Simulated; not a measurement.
Reaction (formal exchange of groups at a B–N bond): `BNC(C)C` + `B1CN1` → `BB1CN1` + `CC(C)N`

Gas-phase electronic energies from the program, PBE0-D4/def2-TZVP geometries. CCSD(T)/CBS is the MP2 limit (def2-TZVPP, def2-QZVPP) plus CCSD(T) − MP2 in def2-TZVPP, frozen cores. This one scheme is used for every species. Functionals use def2-TZVPP. One conformer a species, not always the lowest.

```
  species  CAM-B3LYP-D4 energy (Eh)
`BNC(C)C`                -199.94564
  `B1CN1`                -120.06283
 `BB1CN1`                -145.47808
 `CC(C)N`                -174.46903
```

Problem. Work out ΔE.

Solution. ΔE = (-145.47808) + (-174.46903) − (-199.94564) − (-120.06283) = 0.06136 Eh = +161.1 kJ/mol. CCSD(T)/CBS gives +156.5 kJ/mol.

Problem. What do rigid-rotor, harmonic-oscillator terms from PBE0-D4/def2-TZVP frequencies (298.15 K, 1 bar) make of the CCSD(T)/CBS value? (Estimate.)

Solution. The program gave: ΔZPE = -1.5 kJ/mol, ΔH = +156.3 kJ/mol, ΔS = 10 J/(mol·K), ΔG = +153.2 kJ/mol.

Largest T1 diagnostic among the species: 0.015.

Leaving LDA and LC-ωPBE aside and taking each functional with its dispersion term where it has one, the values, not all of them listed here, spread over 19.4 kJ/mol, from B97M-V to CAM-B3LYP-D4. LDA lies +13.0 kJ/mol from PBE without D4. In def2-TZVPP, CCSD(T) changes the Hartree–Fock value by +5.7 kJ/mol (the triples alone add +1.8 kJ/mol) and MP2 changes it by +10.8 kJ/mol. From BLYP to BHLYP (50 % exact exchange), in def2-TZVPP and without D4, ΔE moves by +4.8 kJ/mol.

Wall times of runs on species here (7 to 15 atoms): LC-wPBE/def2-TZVPP single point (4 runs), 1 to 2.5 s each on 2 to 4 threads; B3LYP-D4/def2-TZVPP single point (4 runs), 1.2 to 4.7 s each on 2 to 4 threads; MP2/def2-QZVPP single point (3 runs), 16 to 27 s each on 2 to 4 threads; CCSD(T)/def2-QZVPP single point, 8.6 min on 2 threads. They ran on various Arm Neoverse and Intel Xeon processors. The hosts were shared with other jobs. The program was a development build.
